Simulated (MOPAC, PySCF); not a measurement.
[Zr(F)4(CH3CN)], neutral singlet in the gas phase. 

Cartesian coordinates (Å):
```xyz
11

Zr     0.3023     0.2998     0.2703
F      0.0306     0.5326     2.1635
F      1.5229     1.5131    -0.5942
F     -1.1811    -0.3529    -0.7713
F      1.3882    -1.2824     0.2957
C     -2.6171     4.4419     0.2338
C     -1.7747     3.2577     0.2354
N     -1.0981     2.3082     0.2372
H     -3.6632     4.1613    -0.0032
H     -2.2548     5.1624    -0.5269
H     -2.5902     4.9252     1.2312
```
Charge 0, spin multiplicity 1.

All levels are single points at this geometry (BP86-D3(BJ)/def2-SVP); Pople sets use spherical d functions. Orbital energies aren't observables, and empty levels follow the basis.

```
level                                     HOMO (eV)  LUMO (eV)  gap (eV)  dipole (D)  vertical IE, Delta-SCF (eV)
----------------------------------------  ---------  ---------  --------  ----------  ---------------------------
B3LYP-D3(BJ)/def2-TZVP in PySCF              -10.43      -1.52      8.91        8.89                            –
PBE-D3(BJ)/def2-TZVP in PySCF                 -8.78      -2.21      6.57        8.64                            –
TPSSh-D3(BJ)/def2-TZVP in PySCF               -9.65      -1.70      7.96        8.79                            –
B3LYP/6-311+G** (LANL2DZ on Zr) in PySCF     -10.62      -1.89      8.73        8.97                            –
B3LYP/6-31G* (LANL2DZ on Zr) in PySCF        -10.03      -1.37      8.66        8.61                        12.21
B3LYP/LANL2DZ in PySCF                       -10.56      -1.91      8.65        9.04                            –
BP86/6-31G* (LANL2DZ on Zr) in PySCF          -8.48      -2.12      6.36        8.36                            –
M06-2X/6-31G* (LANL2DZ on Zr) in PySCF       -12.20      -0.34     11.86        8.80                            –
PBE/6-31G* (LANL2DZ on Zr) in PySCF           -8.35      -2.01      6.34        8.35                            –
SVWN5/6-31G* (LANL2DZ on Zr) in PySCF         -8.59      -2.25      6.34        8.54                            –
HF/6-31G* (LANL2DZ on Zr) in PySCF           -14.29       2.23     16.52        9.38                        12.56
PM6 in MOPAC                                 -12.60       0.08     12.69        8.79                            –
PM7 in MOPAC                                 -11.89       0.20     12.09        8.35                            –
```
